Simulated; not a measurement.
A set of 12 reactions (substitution), with CCSD(T)/CBS values in kJ/mol:

| reaction | ΔE |
| --- | --- |
| `C=C=CC` + HCl → `C=C=CCl` + CH₄ | 29.5 |
| `SC[CH2][SnH3]` + CH₃NH₂ → `CN[CH2][SnH3]` + CH₃SH | 34.3 |
| `C[CH](C)[Sn][F]` + `NB(N)O` → `CNB(N)O` + `C[CH2][Sn][F]` | 36.5 |
| `FC(F)F` + `OCF` → `FCOC(F)F` + H–F | -1.5 |
| `C=NC(F)OC` + H₂Te → `COC(F)[TeH]` + `C=N` | 21.1 |
| `C[NH][Ga]([Cl])[Cl]` + `[NH2][In]([Cl])[Cl]` → `C[NH][In]([Cl])[Cl]` + `[NH2][Ga]([Cl])[Cl]` | 3.4 |
| `CC[SiH2]N` + `C[O][Sn]([CH3])([F])[SH]` → `C[O][Sn]([CH3])([F])[S]C` + `C[SiH2]N` | 5.4 |
| `BNCOC` + `CC(=N)O` → `C/N=C(\C)O` + `BNCO` | -15.8 |
| `CC1BN1` + `NB(O)F` → `COB(N)F` + `B1CN1` | 56.3 |
| `CBN[SiH2]C` + `[F][Hf]([F])([F])[SH]` → `C[S][Hf]([F])([F])[F]` + `CBN[SiH3]` | 63.9 |
| `B[Se]CC` + `N[SiH3]` → `CCN[SiH3]` + `B[SeH]` | 37.1 |
| `C#CC(F)(F)F` + `OBCl` → `FC(F)(F)OBCl` + `C#C` | 6.2 |

Computed with an electronic-structure code on PBE0-D4/def2-TZVP structures; ΔE is electronic, products minus reactants. CBS: MP2 limit from def2 TZ/QZ plus the TZ coupled-cluster correction, frozen cores. This one scheme is used for every species. Functionals use def2-TZVPP. B3LYP here is the variant with VWN-RPA as its local correlation; programs differ in this. Elements past krypton have def2 core potentials. For Ga, Hf, In, Se, Sn, Te outer-core shells are correlated without core-valence functions, which leaves a few kJ/mol of doubt a bond. Scalar relativity is left out up to krypton. Each species was taken in one conformer, which may not be the lowest. Close contacts that the SMILES don't draw, and that count in the energies: H···Hf 2.70 Å in `C[S][Hf]([F])([F])[F]`.

**Question.** Give the mean, mean absolute and largest difference (level minus CCSD(T)/CBS, kJ/mol) for: PBE-D4, B3LYP-D4, B2PLYP, PBE, PBE0, B3LYP, MP2/def2-TZVPP, CCSD/def2-TZVPP, HF/def2-QZVPP, MP2/def2-QZVPP, SCS-MP2/def2-QZVPP, HF/CBS(def2), MP2/CBS(def2), CCSD/CBS(def2). (An estimate is asked.)

**Answer.** The calculation gave: 
| level | mean | mean absolute | largest |
| --- | --- | --- | --- |
| PBE-D4 | -0.4 | 4.4 | 11.2 |
| B3LYP-D4 | -1.0 | 4.4 | 8.5 |
| B2PLYP | 0.0 | 3.9 | 9.3 |
| PBE | -0.2 | 5.2 | 13.5 |
| PBE0 | 0.7 | 4.3 | 11.0 |
| B3LYP | -0.7 | 6.2 | 14.2 |
| MP2/def2-TZVPP | 1.7 | 2.2 | 4.5 |
| CCSD/def2-TZVPP | 1.0 | 3.8 | 10.5 |
| HF/def2-QZVPP | 0.2 | 11.3 | 24.4 |
| MP2/def2-QZVPP | 1.3 | 2.5 | 5.5 |
| SCS-MP2/def2-QZVPP | 0.3 | 1.1 | 3.9 |
| HF/CBS(def2) | 0.1 | 11.3 | 24.2 |
| MP2/CBS(def2) | 1.1 | 3.4 | 6.4 |
| CCSD/CBS(def2) | 0.4 | 1.7 | 3.1 |

The largest T1 diagnostic in the set is 0.016, for `[F][Hf]([F])([F])[SH]` (customary mark 0.02).

CCSD(T)/CBS is a level of theory with its own doubt, and the functionals carry their triple-zeta basis error, so these figures describe this set and don't rank the functionals.

Wall times of runs on species here (2 to 16 atoms): PBE-D4/def2-TZVPP single point (48 runs), 0.2 to 9.5 s each on 2 to 4 threads, plus one NVIDIA H100 GPU for 2 of the runs; B3LYP-D4/def2-TZVPP single point (48 runs), 0.25 to 15 s each on 2 to 4 threads, plus one NVIDIA H100 GPU for 2 of the runs; CCSD(T)/def2-QZVPP single point (13 runs), 0.75 s to 8.6 min each on 2 to 4 threads, plus one NVIDIA H100 GPU for one of the runs; PBE0-D4/def2-TZVP vibrational analysis (38 runs), 1.2 s to 5 min each on 2 to 4 threads, plus one NVIDIA H100 GPU for one of the runs. They ran on various AMD EPYC, Arm Neoverse and Intel Xeon processors (where recorded). Some hosts and some GPUs were shared, so the times are rough. The program was a development build.
